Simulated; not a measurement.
Consider the hydrogenolysis of a C–Si bond: `NC(N)(O)[SiH3]` + H₂ → `NC(N)O` + SiH₄.

Isolated molecules relaxed with PBE0-D4/def2-TZVP; ΔE leaves out vibrations. CCSD(T)/CBS is the MP2 limit (def2-TZVPP, def2-QZVPP) plus CCSD(T) − MP2 in def2-TZVPP, frozen cores. This one scheme is used for every species. Functionals use def2-TZVPP. Each species was taken in one conformer, which may not be the lowest.

Question: Is it downhill or uphill in electronic energy at CCSD(T)/CBS, and by how much? (An estimate is asked.)

Answer: The calculation gave: Downhill: ΔE = -0.54 eV.

Question: What do these levels give: PBE0-D4, ωB97X-V, B2PLYP, MP2/def2-QZVPP, SCS-MP2/def2-QZVPP, MP2/CBS(def2)? (Best estimate.)

Answer: the program gave: PBE0-D4 -0.54, ωB97X-V -0.57, B2PLYP -0.63, MP2/def2-QZVPP -0.50, SCS-MP2/def2-QZVPP -0.58, MP2/CBS(def2) -0.48 eV.

Largest T1 diagnostic among the species: 0.012.

From PBE to PBE0 (25 % exact exchange), in def2-TZVPP and without D4, ΔE moves by −0.08 eV. In def2-TZVPP, CCSD(T) changes the Hartree–Fock value by +0.37 eV (the triples alone add +0.08 eV) and MP2 changes it by +0.43 eV.

Wall times of runs on species here (2 to 13 atoms): PBE0-D4/def2-TZVPP single point (4 runs), 0.05 to 3.5 s each; CCSD(T)/def2-TZVPP single point (4 runs), 0.1 s to 3.9 min each. They ran on 2 to 4 threads of AMD EPYC 9B14 or Arm Neoverse V1 (where recorded). Some hosts were shared, so the times are rough. The program was a development build.
